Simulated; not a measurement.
Reactions of CH6Cl2Si2 (`C[SiH2][SiH](Cl)Cl`).

Isolated molecules relaxed with PBE0-D4/def2-TZVP; ΔE leaves out vibrations. CCSD(T)/CBS adds triple-zeta CCSD(T) − MP2 to the extrapolated MP2 energy (def2 sets, frozen cores). This one scheme is used for every species. Functionals use def2-TZVPP. One conformer a species, not always the lowest.

```tsv
reaction	CCSD/CBS(def2) (kJ/mol)	PBE-D4 (kJ/mol)	B2PLYP (kJ/mol)	CCSD(T)/CBS(def2) (kJ/mol)
`C[SiH2][SiH](Cl)Cl` + `O[SiH2]F` → `F[SiH2]O[SiH](Cl)Cl` + `C[SiH3]`	-126	-95	-127	-122
`C[SiH2][SiH](Cl)Cl` + `S[SiH2]Cl` → `C[SiH2]S[SiH2]Cl` + dichlorosilane	-67	-52	-66	-67
`C[SiH2][SiH](Cl)Cl` + CH₃NH₂ → `CN[SiH](Cl)Cl` + `C[SiH3]`	-73	-52	-75	-71
`C[SiH2][SiH](Cl)Cl` + `NCF` → `C[SiH2]C(N)F` + dichlorosilane	26	38	25	27
```

Largest T1 diagnostic: 0.011, for `C[SiH2]C(N)F`.

Wall-clock times of runs on species here: PBE0-D4/def2-TZVP vibrational analysis (9 runs), 18 s to 4.3 min each. They ran on 2 to 4 threads of various Arm Neoverse and Intel Xeon processors (where recorded). Some shared hosts; development build.
